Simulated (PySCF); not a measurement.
# 29Si chemical shifts

Computational details: shielding tensors at PBE0/pcSseg-1 (GIAO), structure optimised with GFN2-xTB, in PySCF (relativity neglected, no solvent model, averaged over atoms made equivalent by symmetry, fast rotation or ring inversion, single conformer).

Shieldings were converted by a linear fit to measured shifts: 29Si (scatter 8.9 ppm rms, 25.8 ppm with the 6 outliers that the fit left out vs TMS, solution or neat liquid). A few per cent of atoms miss by over 2 rms, more outside the fitted compound classes.

Q: Give the 29Si shifts of `N[SiH2][SiH2]O[C@H]1C=CCC1`, `[SiH3]c1ccc2n[nH]nc2c1`, `CO[C@@H](F)[SiH2][SiH3]`, `C#Cc1snnc1[SiH3]`, `[SiH3]c1cccc2nn[nH]c12`, `C[SiH2]NC(=O)[C@@H]1CC[SiH2]1`.

A: 
```csv
compound,environment,δ (ppm)
[NH2:1][SiH2:2][SiH2:3][O:4][C@H:5]1[CH:6]=[CH:7][CH2:8][CH2:9]1,"Si3: silicon bonded to O, Si, 2 H",-33.5
[NH2:1][SiH2:2][SiH2:3][O:4][C@H:5]1[CH:6]=[CH:7][CH2:8][CH2:9]1,"Si2: silicon bonded to N, Si, 2 H",-52.2
[SiH3]c1ccc2n[nH]nc2c1,"silicon bonded to C, 3 H",-61.9
[CH3:1][O:2][C@@H:3]([F:4])[SiH2:5][SiH3:6],"Si5: silicon bonded to C, Si, 2 H",-65.2
[CH3:1][O:2][C@@H:3]([F:4])[SiH2:5][SiH3:6],"Si6: silicon bonded to Si, 3 H",-105.8
C#Cc1snnc1[SiH3],"silicon bonded to C, 3 H",-74.5
[SiH3]c1cccc2nn[nH]c12,"silicon bonded to C, 3 H",-71.0
[CH3:1][SiH2:2][NH:3][C:4](=[O:5])[C@@H:6]1[CH2:7][CH2:8][SiH2:9]1,"Si9: silicon bonded to 2 C, 2 H, in a 4-membered ring",-25.5
[CH3:1][SiH2:2][NH:3][C:4](=[O:5])[C@@H:6]1[CH2:7][CH2:8][SiH2:9]1,"Si2: silicon bonded to C, N, 2 H",-43.9
```

Timing: 6 timed runs behind this (PBE0/pcSseg-1 NMR shielding; inputs of 12 to 22 atoms) needed 34 s to 2.1 min of wall time each (median 69 s), on one thread of Arm Neoverse N1 or Arm Neoverse V1 (where recorded). Some hosts were shared with other jobs, which can slow a run.
